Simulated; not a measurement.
Reactions of CH$_{3}$ClFISi, SMILES `FC(I)[SiH2]Cl`.

Calculated with an electronic-structure code (gas phase, PBE0-D4/def2-TZVP geometries, no zero-point term in ΔE). CBS: MP2 limit from def2 TZ/QZ plus the TZ coupled-cluster correction, frozen cores. This one scheme is used for every species. def2 core potentials past Kr. For Br, Ge, I outer-core shells are correlated without core-valence functions, which leaves a few kJ/mol of doubt a bond. Scalar relativity is left out up to krypton. One conformer a species, not always the lowest.

Question: Order these by ΔE at CCSD(T)/CBS, lowest first. (An estimate is asked.)
A. `FC(I)[SiH2]Cl` + HBr → `FC(Br)I` + `[SiH3]Cl`
B. `FC(I)[SiH2]Cl` + CH₄ → `CC(F)I` + `[SiH3]Cl`
C. `FC(I)[SiH2]Cl` + `C[NH][GeH2][Cl]` → `C[N]([SiH2]Cl)[GeH2][Cl]` + `FCI`
D. `FC(I)[SiH2]Cl` + `C[S][GeH2][Cl]` → `Cl[SiH2][S][GeH2][Cl]` + `CC(F)I`

Answer: D (-111.6 kJ/mol), C (-81.9 kJ/mol), B (+15.7 kJ/mol), A (+56.4 kJ/mol).

Largest T1 diagnostic: 0.011, for `C[N]([SiH2]Cl)[GeH2][Cl]`.

Wall times of runs on species here: PBE0-D4/def2-TZVP vibrational analysis (9 runs), 1.7 s to 2.5 min each. They ran on 2 to 4 threads of AMD EPYC 7R13 or Intel Xeon at 2.8 GHz (where recorded). Some shared hosts; development build.
